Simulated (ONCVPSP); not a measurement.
## PBEsol ONCV dataset for terbium (Tb), scalar-relativistic all-electron reference.

* Element: Tb
* Generator: ONCVPSP 4.0.1
* Type: optimised norm-conserving Vanderbilt (ONCV)
* Functional: PBEsol
* Relativity: scalar-relativistic
* Frozen core: [Kr] 4d10
* Valence charge: 19
* Reference configuration: 4f9 5s2 5p6 5d1 6s1
* Partial waves: 5s+6s: rc 2.20 bohr, ncon 3, nbas 7, qcut 7.1 1/bohr, 2 projectors; 5p: rc 2.50 bohr, ncon 4, nbas 9, qcut 5.6 1/bohr, 1 projector; 5d: rc 2.75 bohr, ncon 4, nbas 7, qcut 3.9 1/bohr, 2 projectors, debl 3.6 Ha; 4f: rc 1.00 bohr, ncon 5, nbas 10, qcut 15.7 1/bohr, 1 projector
* Local potential: polynomial inside 0.75 bohr (lpopt 5, dvloc0 2 Ha)
* Core correction: Teter function, fcfact 4.5, rcfact 1.6

Q: Is a potential produced?

A: No. ONCVPSP 4.0.1 stopped with "sratom123: lschfb convergence ERROR n,l,iter= 4 3 4": the all-electron bound-state solver failed for one shell.

Time and hardware: the ONCVPSP run behind this lasted 0.05 s of wall time on one thread (processor not recorded).
